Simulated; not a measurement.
Ionisation ladder of rutherfordium, from Rf I to Rf X. Each ion is in the ground configuration listed by NIST, and IE = E(next ion) - E(this ion). Calculated with a radial shooting solver on a logarithmic mesh with Libxc functionals: scalar-relativistic Kohn-Sham, PBE, spin-polarised, spherical densities, finite nucleus; open shells are filled with parallel spins first (spin-orbit coupling, left out, can overturn this in heavy ions); Fermi nuclear charge, rms radius 5.95 fm (estimated from 0.836 A^(1/3) + 0.57 fm).

\begin{tabular}{lrrrrrrr}
species & configuration & E (hartree) & IE, Delta-SCF (eV) & <r> HOMO (bohr) & IE, NIST (eV) & kind & error (eV) \\ \hline
Rf I & [Rn] 5f14 6d2 7s2 & -38460.9068 & 5.936 & 2.80 & 6.02 & theory & -0.084 \\
Rf II & [Rn] 5f14 6d1 7s2 & -38460.6886 & 13.851 & 2.44 & 14.35 & theory & -0.499 \\
Rf III & [Rn] 5f14 7s2 & -38460.1796 & 23.869 & 2.83 & 23.84 & theory & +0.029 \\
Rf IV & [Rn] 5f14 7s1 & -38459.3025 & 32.235 & 2.70 & 31.87 & theory & +0.365 \\
Rf V & [Rn] 5f14 & -38458.1178 & 65.644 & 0.930 & 64 & theory & +1.644 \\
Rf VI & [Rn] 5f13 & -38455.7055 & 85.001 & 0.906 & 77 & theory & +8.001 \\
Rf VII & [Rn] 5f12 & -38452.5817 & 105.39 & 0.885 & 102 & theory & +3.4 \\
Rf VIII & [Rn] 5f11 & -38448.7089 & 126.70 & 0.866 & 119 & theory & +7.7 \\
Rf IX & [Rn] 5f10 & -38444.0527 & 148.87 & 0.849 & 146 & theory & +2.8 \\
Rf X & [Rn] 5f9 & -38438.5820 & 171.82 & 1.27 & 169 & theory & +2.8 \\
\end{tabular}

Reference values: NIST Atomic Spectra Database (exp. = measured, semi-emp. = semi-empirical, theory = theoretical value adopted there). The ionisation energy per charge of the ion left behind rises most, in proportion, at Rf V ([Rn] 5f14), from 8.059 to 13.129 eV. Open shells are spherical and high-spin; term and fine-structure splittings are not resolved. Spin-orbit splitting is averaged out at the scalar-relativistic level.

Run times: 11 timed runs behind this took 0.36 to 3.9 s of wall time each (median 0.37 s), on one thread (processor not recorded).
